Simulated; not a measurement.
Bk3+, configuration [Rn] 5f6 6d1 7s1 (not the ground configuration). Calculated with a radial shooting solver on a logarithmic mesh with Libxc functionals: Dirac Kohn-Sham, LDA (Slater exchange, Perdew-Wang correlation), spin-unpolarised, spherical densities, finite nucleus; open shells fill j = l - 1/2 first; Fermi nuclear charge, rms radius 5.82 fm (estimated from 0.836 A^(1/3) + 0.57 fm).

Radial electron density D(r) = 4 pi r^2 rho(r):

```
   r/bohr * D(r) (the largest magnitude, 190, reaches the edge; | marks zero)
 0.001313 |           *
 0.001541 |              *
 0.001794 |                *
 0.002089 |                   *
 0.002451 |                       *
 0.002854 |                          *
 0.003322 |                              *
 0.003898 |                                  *
 0.004538 |                                     *
 0.005283 |                                        *
   0.0062 |                                          *
 0.007218 |                                            *
  0.00847 |                                            *
 0.009861 |                                           *
  0.01148 |                                         *
  0.01347 |                                       *
  0.01568 |                                      *
  0.01826 |                                      *
  0.02142 |                                        *
  0.02494 |                                            *
  0.02904 |                                                 *
  0.03407 |                                                     *
  0.03967 |                                                      *
  0.04655 |                                                    *
  0.05419 |                                                *
  0.06309 |                                            *
  0.07404 |                                            *
  0.08619 |                                                *
   0.1003 |                                                    *
   0.1177 |                                                    *
   0.1371 |                                              *
   0.1609 |                                      *
   0.1873 |                                 *
    0.218 |                                   *
   0.2558 |                                       *
   0.2978 |                                     *
   0.3467 |                              *
   0.4069 |                    *
   0.4737 |               *
   0.5514 |             *
   0.6471 |            *
   0.7534 |          *
   0.8841 |       *
    1.029 |     *
    1.198 |    *
    1.406 |   *
    1.637 | *
    1.906 | *
    2.236 |*
    2.603 *
    3.031 *
    3.557 *
     4.14 *
    4.859 *
    5.656 *
    6.585 *
    7.728 *
```

D(r) has 4 maxima, at r = 0.00795, 0.0390, 0.110, 0.266 bohr, and minima at 0.0167, 0.0683, 0.192 bohr, inside which lie 2.10, 10.80, 30.17 electrons.

The run behind this took 0.19 s (wall time) on one thread (processor not recorded).
